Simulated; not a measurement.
**CH3Al2FGe: where a starting geometry ends**

The starting geometry of this gas-phase singlet was optimised with GFN2-xTB.

```xyz
8

C    -0.4707   -2.5893   -0.5714
Al   -0.4419   -0.9620    0.5049
Al    1.0777   -1.8680   -1.5685
F    -1.3892   -0.4369    1.7499
Ge   -1.3046   -4.1720   -0.8367
H     0.6775    0.0840    0.1566
H     0.9275   -1.0263   -2.8711
H     2.5558   -2.1773   -1.1834
```

**Question.** Predict what it relaxes into with B3LYP-D3(BJ)/def2-SVP.

**Answer.** A bond breaks, giving a structure given below by its coordinates. Contacts that open: Al2–Al3 (2.73 → 3.31 Å).

The energy falls by 0.47 eV over 28 steps:

```json
{"step": "1", "E − E(last) (eV)": "0.469"}
{"step": "4", "E − E(last) (eV)": "0.233"}
{"step": "7", "E − E(last) (eV)": "0.140"}
{"step": "10", "E − E(last) (eV)": "0.122"}
{"step": "13", "E − E(last) (eV)": "0.112"}
{"step": "16", "E − E(last) (eV)": "0.061"}
{"step": "19", "E − E(last) (eV)": "0.015"}
{"step": "22", "E − E(last) (eV)": "0.001"}
{"step": "25", "E − E(last) (eV)": "0.000"}
{"step": "28", "E − E(last) (eV)": "0.000"}
```

Final geometry (Å):

| atom | x (Å) | y (Å) | z (Å) |
| --- | --- | --- | --- |
| C | -0.0163 | -2.2699 | -0.4222 |
| Al | -0.6900 | -0.7218 | 0.4638 |
| Al | 1.3200 | -2.0769 | -1.7926 |
| F | -1.8541 | -0.9432 | 1.6499 |
| Ge | -0.6120 | -3.9009 | 0.0067 |
| H | -0.2581 | 0.7664 | 0.1905 |
| H | 1.8589 | -0.6377 | -2.1815 |
| H | 1.8836 | -3.3636 | -2.5342 |

The end wasn't checked by frequencies. Run with an electronic-structure code, 83 s on 2 threads of Arm Neoverse V2, with other jobs on the host.
